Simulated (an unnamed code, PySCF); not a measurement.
Cl$_{2}$Hg, triplet, geometry from GFN2-xTB (such geometries of metal compounds can be far from the true shape) (a higher spin typed on purpose: for a closed-shell molecule this is an excited state) (core potentials on Hg). Base run: CASSCF(4,6)/def2-SVP (PySCF).

Input for PySCF:
```python
from pyscf import gto, scf, mcscf
import numpy

mol = gto.M(
    atom='''
Hg    0.28476520   -0.61679802    0.27531871
Cl    0.35903489    1.54869982   -1.49395900
Cl   -1.69910642    1.35387912    0.19834153
''',
    basis='def2-svp',
    ecp={'Hg': 'def2-svp'},
    spin=2,
    verbose=4,
)

mf = scf.ROHF(mol)
mf.kernel()
mc = mcscf.CASSCF(mf, 6, 4)
mc.fix_spin_(ss=2.0)
mc.kernel()
occ = numpy.linalg.eigvalsh(mc.fcisolver.make_rdm1(mc.ci, mc.ncas, mc.nelecas))[::-1]
ss = mc.fcisolver.spin_square(mc.ci, mc.ncas, mc.nelecas)[0]
print('natural occupations', occ.round(4), ' <S^2>', round(ss, 4))
```

Programs used: unnamed code, PySCF; a row that names a program was run with it.

Each row names what was changed in the base input (with any setting that the change needs).

| change | ΔE vs base (kcal/mol) | natural occupations | <S^2> of the state |
|---|---|---|---|
| base | 0.000 | 1.98 1.00 1.00 0.01 0.00 0.00 | 2.00 |
| active space = 6 electrons, 6 orbitals | ? | ? | 2.00 |
| orbitals = fixed (CASCI) | 10.74 | 2.00 1.00 1.00 0.00 0.00 0.00 | 2.00 |
| code = unnamed | 0.584 | - | - |
| correction = SC-NEVPT2 | ? | 1.98 1.00 1.00 0.01 0.00 0.00 | 2.00 |
| active space = 8 electrons, 9 orbitals | -27.96 | 1.99 1.98 1.98 1.00 1.00 0.01 0.01 0.01 0.01 | 2.00 |
| state_average = 2 states | 4.04 | - | - |
| orbitals = fixed (CASCI); correction = SC-NEVPT2 | ? | 2.00 1.00 1.00 0.00 0.00 0.00 | 2.00 |
| solver = newton | 0.000 | 1.98 1.00 1.00 0.01 0.00 0.00 | 2.00 |
| code = unnamed; correction = SC-NEVPT2, all electrons | -381.6 | - | - |
| active space = 4 electrons, 4 orbitals | 11.26 | 2.00 1.00 1.00 0.00 | 2.00 |

Problem. Complete the blanks.

Solution. 
- active space = 6 electrons, 6 orbitals, ΔE vs base (kcal/mol): -4.68
- active space = 6 electrons, 6 orbitals, natural occupations: 1.99 1.99 1.00 1.00 0.01 0.01
- correction = SC-NEVPT2, ΔE vs base (kcal/mol): -378.0
- orbitals = fixed (CASCI); correction = SC-NEVPT2, ΔE vs base (kcal/mol): -385.4

Active orbitals are taken around the Fermi level unless the row says otherwise; CASSCF can end in different local minima, and two programs can end on different orbitals. State-averaged rows give the lowest state.

Open shells are given as the SCF converged; they aren't shown to be the lowest states, and a large step between rows can be another state.

The unnamed code warned in this series: other orbitals give a lower active-space energy.
